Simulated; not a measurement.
Reaction (formal exchange of groups at the Al–F bond): `C=[CH][Al]([F])[F]` + SiH₄ → `C=[CH][Al]([F])[SiH3]` + H–F

Isolated molecules relaxed with PBE0-D4/def2-TZVP; ΔE leaves out vibrations. CCSD(T)/CBS adds triple-zeta CCSD(T) − MP2 to the extrapolated MP2 energy (def2 sets, frozen cores). This one scheme is used for every species. DFT in def2-TZVPP. One conformer a species, not always the lowest.

(1) Is it downhill or uphill in electronic energy at CCSD(T)/CBS, and by how much? (Estimate.)

(2) What do these levels give: ωB97M-V, PBE0, HF/def2-TZVPP, HF/def2-QZVPP, MP2/def2-QZVPP, SCS-MP2/def2-QZVPP? (Estimate.)

Largest T1 diagnostic among the species: 0.013.

Results:

(1) Computed: Uphill: ΔE = +180.2 kJ/mol.

(2) The calculation gave: ωB97M-V 186.9, PBE0 167.6, HF/def2-TZVPP 205.6, HF/def2-QZVPP 208.5, MP2/def2-QZVPP 188.9, SCS-MP2/def2-QZVPP 193.8 kJ/mol.

From PBE to PBE0 (25 % exact exchange), in def2-TZVPP and without D4, ΔE moves by +3.4 kJ/mol. In def2-TZVPP, CCSD(T) changes the Hartree–Fock value by −24.5 kJ/mol (the triples alone add −3.7 kJ/mol) and MP2 changes it by −17.1 kJ/mol.

Wall-clock times of runs on species here (2 to 11 atoms): PBE0-D4/def2-TZVPP single point (4 runs), 0.15 to 3 s each; CCSD(T)/def2-TZVPP single point (4 runs), 0.25 to 84 s each. They ran on 2 to 4 threads of Intel Xeon at 2.8 GHz (where recorded). Some hosts were shared with other jobs. The program was a development build.
